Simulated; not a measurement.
# Appearance energy of a fragment ion: SbH(CH3)(SiH3) → [SiH3]+ + SbH(CH3) + e⁻

Species: SbH(CH3)(SiH3), singlet; [SiH3]+ `[SiH3+]`, singlet; SbH(CH3), doublet. 

Shapes, held fixed at every level: PBE0-D4/def2-TZVP. Programs: an electronic-structure code. Electronic energies: no zero-point or thermal term.

(1) Estimate ΔE of this reaction.

Results:

(1) The highest level, CCSD(T)/def2-TZVPP, gives ΔE = +10.59 eV; the levels span +9.20 to +10.81. The column of differences is taken from that level and isn't an error. No measured value is set beside it here. Open shells run unrestricted. For atoms past krypton def2 sets carry core potentials with scalar relativity. Outer-core shells of Sb are correlated, in sets that cover them unevenly. The onset seen in experiment also holds zero-point changes and kinetic shifts. Core time is wall time times threads, on shared x86 and Arm servers, and rough.

```json
{"level": "MP2/def2-TZVPP", "kind": "perturbation theory", "ΔE (eV)": "+10.58", "less CCSD(T)/def2-TZVPP": "-0.01", "core time (sum over the molecules)": "–"}
{"level": "HF/def2-SVP", "kind": "Hartree–Fock", "ΔE (eV)": "+9.20", "less CCSD(T)/def2-TZVPP": "-1.39", "core time (sum over the molecules)": "–"}
{"level": "r2SCAN-D4/def2-TZVPP", "kind": "meta-GGA", "ΔE (eV)": "+10.79", "less CCSD(T)/def2-TZVPP": "+0.20", "core time (sum over the molecules)": "28 s"}
{"level": "PBE0-D4/def2-TZVPP", "kind": "global hybrid", "ΔE (eV)": "+10.81", "less CCSD(T)/def2-TZVPP": "+0.22", "core time (sum over the molecules)": "17 s"}
{"level": "wB97M-V/def2-TZVPP", "kind": "range-separated hybrid", "ΔE (eV)": "+10.57", "less CCSD(T)/def2-TZVPP": "-0.02", "core time (sum over the molecules)": "70 s"}
{"level": "CCSD(T)/def2-SVP", "kind": "coupled cluster or CI", "ΔE (eV)": "+10.27", "less CCSD(T)/def2-TZVPP": "-0.32", "core time (sum over the molecules)": "22 s"}
{"level": "CCSD(T)/def2-TZVPP", "kind": "coupled cluster or CI", "ΔE (eV)": "+10.59", "less CCSD(T)/def2-TZVPP": "0.00", "core time (sum over the molecules)": "8.6 min"}
```

Wall-clock times with 4 to 10 atoms in the input: PBE0-D4/def2-TZVPP single point (3 runs), 0.25 to 4.1 s each; CCSD(T)/def2-SVP single point (3 runs), 0.15 to 5.5 s each; r2SCAN-D4/def2-TZVPP single point (3 runs), 0.5 to 7.5 s each; wB97M-V/def2-TZVPP single point (3 runs), 0.8 to 17 s each; CCSD(T)/def2-TZVPP single point (3 runs), 0.45 s to 1.7 min each; PBE0-D4/def2-TZVP vibrational analysis (3 runs), 2 to 91 s each. They ran on 2 to 4 threads of Arm Neoverse V2 (where recorded). Each time covers all that its run computed. Some hosts were shared, so the times are rough. The program was a development build.
